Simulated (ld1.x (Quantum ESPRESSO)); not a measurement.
Pseudopotential generation for As (Z = 33): PAW, BLYP, fully relativistic.

* Element: As
* Generator: ld1.x (Quantum ESPRESSO) 7.5
* Type: PAW
* Functional: BLYP
* Relativity: fully relativistic
* Frozen core: [Ar]
* Valence charge: 15
* Reference configuration: 3d10 4s1 4p4
* Partial waves: 4s (bound): rcut 1.50, rcutus 1.75 bohr; 4s channel at 0.05 Ry: rcut 1.50, rcutus 1.75 bohr; 4p (bound): rcut 1.65, rcutus 2.25 bohr; 4p channel at 1.15 Ry: rcut 1.65, rcutus 2.25 bohr; 3d (bound): rcut 0.75, rcutus 1.00 bohr; 3d channel at -2.45 Ry: rcut 0.75, rcutus 1.00 bohr
* Local potential: all-electron potential smoothed inside 1.30 bohr (lloc = -2)
* Core correction: Bessel-smoothed model core inside 0.70 bohr
* Augmentation charge: BESSEL, radius 0.60 bohr

Open shells are filled in proportion to 2j + 1 (rel_dist='average').

All-electron outer shells of the reference configuration (BLYP, scalar-relativistic, ld1.x):

```json
{"shell": "3s", "level (eV)": "-191.62", "outermost node (bohr)": "0.25", "outermost maximum (bohr)": "0.52"}
{"shell": "3p", "level (eV)": "-135.10", "outermost node (bohr)": "0.22", "outermost maximum (bohr)": "0.52"}
{"shell": "3d", "level (eV)": "-42.15", "outermost node (bohr)": "–", "outermost maximum (bohr)": "0.47"}
{"shell": "4s", "level (eV)": "-15.30", "outermost node (bohr)": "0.73", "outermost maximum (bohr)": "1.59"}
{"shell": "4p", "level (eV)": "-5.69", "outermost node (bohr)": "0.78", "outermost maximum (bohr)": "1.95"}
```

(1) Tests: 3d10 4s2 4p3; 3d10 4s2 4p2; 3d10 4s2 4p1; 3d10 4s2 4p2.5; 3d10 4s1 4p3; 3d10 4s1 4p0; 3d9 4s2 4p3. Which has the largest error in its energy relative to the reference configuration, and how large is it?

The ghost test of this file was not conclusive.

Results:

(1) 3d10 4s1 4p0, with +43 meV (all-electron minus pseudo) on +96.02 eV.

The calculation behind this took 2.5 s on one thread (processor not recorded).
